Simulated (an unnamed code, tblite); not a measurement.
Removing and adding an electron: BH2(NCS) (CH₂BNS). The state is a singlet with charge 0. Geometry: B3LYP-D4/def2-TZVP. The unnamed code, gas phase; energy differences of separate SCF runs; the oxidised species was run as a doublet alone; the reduced species was run as a doublet alone.

Cartesian coordinates in Å:
```
B 0.521 -0.989 -0.335
H 0.567 -1.250 -1.496
H 0.989 -1.703 0.495
N -0.104 0.198 0.068
C -0.636 1.207 0.409
S -1.337 2.536 0.859
```

The xTB rows come from tblite. Correlated methods freeze 8 core orbitals.

| level | −HOMO (eV) | vertical IE (eV) | −LUMO (eV) | vertical EA (eV) | HOMO–LUMO gap (eV) | IE − EA (eV) | remarks |
| --- | --- | --- | --- | --- | --- | --- | --- |
| GFN2-xTB | 10.80 | 13.79 | 8.19 | 4.88 | 2.60 | 8.92 | – |
| HF/def2-TZVPD | – | – | – | -0.03 | – | – | spin-contaminated (⟨S²⟩ 0.86) (-1 doublet) |
| PBE-D4/def2-TZVP | 6.38 | 9.45 | 3.36 | – | 3.01 | – | – |
| r2SCAN-D4/def2-TZVP | 6.60 | 9.50 | 3.11 | – | 3.49 | – | – |
| PBE0-D4/def2-TZVP | 7.49 | 9.60 | 2.50 | – | 5.00 | – | – |
| PBE0-D4/def2-TZVPD | 7.51 | – | 2.53 | 0.81 | 4.99 | – | HOMO above zero (-1 doublet) |
| MP2/def2-TZVPD | – | – | – | 0.33 | – | – | spin-contaminated (⟨S²⟩ 0.86) (-1 doublet) |
| CCSD/def2-TZVPP | – | 9.55 | – | – | – | – | spin-contaminated (⟨S²⟩ 0.93) (+1 doublet) |

**Question.** Estimate the rows for GFN1-xTB, HF/def2-TZVPP, PBE-D4/def2-TZVPD, r2SCAN-D4/def2-TZVPD, CCSD/def2-TZVPD, CCSD(T)/def2-TZVPD, CCSD(T)/def2-TZVPP.

**Answer.** 
| level | −HOMO (eV) | vertical IE (eV) | −LUMO (eV) | vertical EA (eV) | HOMO–LUMO gap (eV) | IE − EA (eV) | remarks |
| --- | --- | --- | --- | --- | --- | --- | --- |
| GFN1-xTB | 11.24 | 14.79 | 8.36 | 4.86 | 2.88 | 9.93 | – |
| HF/def2-TZVPP | – | 8.47 | – | – | – | – | spin-contaminated (⟨S²⟩ 0.93) (+1 doublet) |
| PBE-D4/def2-TZVPD | 6.41 | – | 3.40 | 0.83 | 3.01 | – | HOMO above zero (-1 doublet) |
| r2SCAN-D4/def2-TZVPD | 6.62 | – | 3.13 | 0.85 | 3.49 | – | HOMO above zero (-1 doublet) |
| CCSD/def2-TZVPD | – | – | – | 0.55 | – | – | spin-contaminated (⟨S²⟩ 0.86) (-1 doublet) |
| CCSD(T)/def2-TZVPD | – | – | – | 0.55 | – | – | spin-contaminated (⟨S²⟩ 0.86) (-1 doublet) |
| CCSD(T)/def2-TZVPP | – | 9.65 | – | – | – | – | spin-contaminated (⟨S²⟩ 0.93) (+1 doublet) |

Run but left out: MP2/def2-TZVPP (charge +1 doublet: ⟨S²⟩ 0.93, where a pure state has 0.75).   A HOMO above zero means that the electron is unbound at that level or that self-interaction error raises the level; the energy of removing that electron tells which. Raw xTB energy differences between charge states are shifted by several eV; the methods need an empirical correction for them. A negative affinity means that the extra electron isn't bound; its size then hangs on the basis.

Timing (inputs of 6 atoms), wall time on Arm Neoverse V2: PBE0-D4/def2-TZVP single point in the unnamed code (2 runs), 0.9 to 1.9 s each on 4 threads; PBE-D4/def2-TZVPD single point in the unnamed code (2 runs), 1.1 to 2.2 s each on 4 threads; r2SCAN-D4/def2-TZVP single point in the unnamed code (2 runs), 1.6 to 3.2 s each on 4 threads; r2SCAN-D4/def2-TZVPD single point in the unnamed code (2 runs), 2.4 to 4.7 s each on 4 threads; CCSD(T)/def2-TZVPD single point in the unnamed code (2 runs), 18 s to 5.3 min each on 4 threads. Each time covers all that its run computed. The hosts were shared with other jobs. The unnamed code was a development build.
